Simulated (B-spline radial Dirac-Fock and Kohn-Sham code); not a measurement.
**Rn 6p1/2: cross section and angular parameters**

System: atomic radon, [Xe] 4f14 5d10 6s2 6p6; threshold 13.27 eV (orbital energy of the model). Model: Dirac-Hartree-Slater photoionisation with a Latter tail; cross sections with all multipoles, angular parameters from the dipole term and its interference with E2. Program: a radial atomic solver.

For linearly polarised light dσ/dΩ = σ/(4π) [1 + β P₂(cos θ) + (δ + γ cos²θ) sin θ cos φ], with θ from the polarisation vector and φ the angle between the beam and the projection of the electron momentum on the plane normal to the polarisation.

```tsv
hν (eV)	σ (kb)	β	γ	δ
52.1	706	1.786	0.138	-0.008
150	34.1	0.532	0.236	0.005
198	17.3	0.139	0.090	0.025
200	16.9	0.128	0.085	0.025
232	12.3	0.012	0.014	0.036
250	10.6	-0.012	-0.012	0.040
304	7.54	0.038	-0.028	0.046
410	4.95	0.348	0.088	0.043
440	4.53	0.443	0.132	0.040
480	4.09	0.561	0.190	0.036
845	2.16	1.213	0.473	0.009
891	2.03	1.258	0.482	0.007
1486.9	1.09	1.563	0.413	-0.005
1640	0.957	1.599	0.373	-0.006
1930	0.767	1.647	0.296	-0.007
2000	0.730	1.656	0.278	-0.007
2880	0.429	1.714	0.101	-0.008
3190	?	?	?	?
5010	0.172	1.722	-0.005	-0.009
5414.7	0.150	1.717	0.007	-0.009
5830	0.131	1.712	0.026	-0.009
6000	0.125	1.709	0.035	-0.009
7400	0.0840	1.687	0.137	-0.008
8080	0.0707	1.676	0.197	-0.007
8320	0.0668	1.672	0.220	-0.007
9251.7	0.0540	1.656	0.310	-0.006
10000	0.0460	1.643	0.386	-0.004
11000	0.0377	1.626	0.488	-0.002
12000	0.0314	1.610	0.591	0.001
15000	0.0193	1.564	0.888	0.010
```

Question: Give the values at 3190 eV.

Answer: σ = 0.366 kb, β = 1.722, γ = 0.061, δ = -0.008.

Values without a named source are computed, but for edge energies of neutral atoms, which are taken from tables.
